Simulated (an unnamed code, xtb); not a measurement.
One start relaxed at several levels (xtb for GFN2-xTB, else the unnamed code in def2-TZVP; the unnamed code runs restricted): Ti(OH)4, start shape: seesaw.

```xyz
9

Ti     0.4809    -0.2930     0.0628
O      1.2056     1.2431     1.6797
H      1.3786     0.8649     2.5559
O     -0.2437    -1.8291    -1.5541
H     -0.4168    -1.4508    -2.4303
O      0.3572     1.4322    -1.5207
H      0.6072     2.3096    -1.1914
O     -1.3856    -0.8057     1.3864
H     -1.9836    -1.4712     1.0117
```
Charge 0, spin multiplicity 1.

Bonds are judged by distance (1.2 times the sum of covalent radii, 1.32 for bridging hydrogen, 1.5 where pieces are held stiffly; atoms across a flat four-ring of two O, N, S or halogen bridges, and doubly bridged s-block atoms, are not joined).

```tsv
level	first stationary point	lowering from it (kcal/mol)	final structure	point group	O–Ti bonds (Å)	O–H bonds (Å)	lowest mode (cm⁻¹)	rough cost (core-s, shared machine)
GFN2-xTB	minimum	0.0	same bonds, tetrahedral	S4	1.733 to 1.734	0.961	116	-
PBE	minimum	0.0	same bonds, tetrahedral	S4	1.824	0.970	167	300
B3LYP (VWN5)	minimum	0.0	same bonds, tetrahedral	S4	1.814	0.961	152	400
```
